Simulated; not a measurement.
Yb2+, 68 electrons, occupied as [Xe] 4f14.

Method: Dirac Kohn-Sham, PBE, spin-unpolarised, spherical densities, finite nucleus; Fermi nuclear charge, rms radius 5.3108 fm; computed with a radial shooting solver on a logarithmic mesh with Libxc functionals.

Energy parts (eV):
part                      energy
total                 -382961.98
kinetic                425321.98
electron-nucleus      -949928.34
Hartree                149653.22
exchange-correlation    -8008.84

Orbitals (lengths in bohr, moments of r in powers of bohr; <r^-3> diverges for s and p1/2; r(90%) holds 90 % of the orbital's charge):
[
 {"orbital": "1s1/2", "occ.": "2", "eigenvalue (eV)": "-61164.80", "<r>": "0.01966", "<r^-3>": "-", "r(90%)": "0.0357", "<r^4>": "7.560e-07", "small-component weight": "6.90e-02"},
 {"orbital": "2s1/2", "occ.": "2", "eigenvalue (eV)": "-10369.12", "<r>": "0.08275", "<r^-3>": "-", "r(90%)": "0.129", "<r^4>": "0.0001156", "small-component weight": "1.55e-02"},
 {"orbital": "2p1/2", "occ.": "2", "eigenvalue (eV)": "-9892.197", "<r>": "0.06872", "<r^-3>": "-", "r(90%)": "0.114", "<r^4>": "0.00007038", "small-component weight": "1.55e-02"},
 {"orbital": "2p3/2", "occ.": "4", "eigenvalue (eV)": "-8845.183", "<r>": "0.07622", "<r^-3>": "13470", "r(90%)": "0.124", "<r^4>": "0.00009809", "small-component weight": "1.42e-02"},
 {"orbital": "3s1/2", "occ.": "2", "eigenvalue (eV)": "-2348.315", "<r>": "0.2163", "<r^-3>": "-", "r(90%)": "0.318", "<r^4>": "0.004344", "small-component weight": "5.03e-03"},
 {"orbital": "3p1/2", "occ.": "2", "eigenvalue (eV)": "-2137.566", "<r>": "0.2061", "<r^-3>": "-", "r(90%)": "0.310", "<r^4>": "0.003875", "small-component weight": "4.97e-03"},
 {"orbital": "3p3/2", "occ.": "4", "eigenvalue (eV)": "-1915.329", "<r>": "0.2201", "<r^-3>": "2976", "r(90%)": "0.329", "<r^4>": "0.004959", "small-component weight": "4.59e-03"},
 {"orbital": "3d3/2", "occ.": "4", "eigenvalue (eV)": "-1556.236", "<r>": "0.1935", "<r^-3>": "509.4", "r(90%)": "0.301", "<r^4>": "0.003443", "small-component weight": "4.47e-03"},
 {"orbital": "3d5/2", "occ.": "6", "eigenvalue (eV)": "-1507.679", "<r>": "0.1978", "<r^-3>": "441.4", "r(90%)": "0.307", "<r^4>": "0.003714", "small-component weight": "4.36e-03"},
 {"orbital": "4s1/2", "occ.": "2", "eigenvalue (eV)": "-473.6491", "<r>": "0.4879", "<r^-3>": "-", "r(90%)": "0.702", "<r^4>": "0.1055", "small-component weight": "1.62e-03"},
 {"orbital": "4p1/2", "occ.": "2", "eigenvalue (eV)": "-388.3229", "<r>": "0.4957", "<r^-3>": "-", "r(90%)": "0.722", "<r^4>": "0.1176", "small-component weight": "1.54e-03"},
 {"orbital": "4p3/2", "occ.": "4", "eigenvalue (eV)": "-338.0391", "<r>": "0.5281", "<r^-3>": "673.2", "r(90%)": "0.769", "<r^4>": "0.1514", "small-component weight": "1.39e-03"},
 {"orbital": "4d3/2", "occ.": "4", "eigenvalue (eV)": "-197.6428", "<r>": "0.5536", "<r^-3>": "99.11", "r(90%)": "0.833", "<r^4>": "0.2079", "small-component weight": "1.20e-03"},
 {"orbital": "4d5/2", "occ.": "6", "eigenvalue (eV)": "-188.4909", "<r>": "0.5651", "<r^-3>": "84.20", "r(90%)": "0.850", "<r^4>": "0.2259", "small-component weight": "1.16e-03"},
 {"orbital": "4f5/2", "occ.": "6", "eigenvalue (eV)": "-18.3530", "<r>": "0.7695", "<r^-3>": "12.70", "r(90%)": "1.35", "<r^4>": "2.204", "small-component weight": "7.09e-04"},
 {"orbital": "4f7/2", "occ.": "8", "eigenvalue (eV)": "-17.0333", "<r>": "0.7902", "<r^-3>": "12.04", "r(90%)": "1.39", "<r^4>": "2.593", "small-component weight": "6.88e-04"},
 {"orbital": "5s1/2", "occ.": "2", "eigenvalue (eV)": "-69.5754", "<r>": "1.208", "<r^-3>": "-", "r(90%)": "1.75", "<r^4>": "4.072", "small-component weight": "3.22e-04"},
 {"orbital": "5p1/2", "occ.": "2", "eigenvalue (eV)": "-46.5284", "<r>": "1.363", "<r^-3>": "-", "r(90%)": "2.01", "<r^4>": "7.053", "small-component weight": "2.51e-04"},
 {"orbital": "5p3/2", "occ.": "4", "eigenvalue (eV)": "-40.3985", "<r>": "1.476", "<r^-3>": "80.00", "r(90%)": "2.18", "<r^4>": "9.766", "small-component weight": "2.15e-04"}
]

The highest occupied level is 4f7/2 at -17.033 eV. The density falls to 0.001 e/bohr^3 at r = 3.30 bohr.

Run on one thread of a shared host, so times are rough (Arm Neoverse N1): 0.21 s of CPU time, 0.21 s wall, 15 iterations on 2254 mesh points.
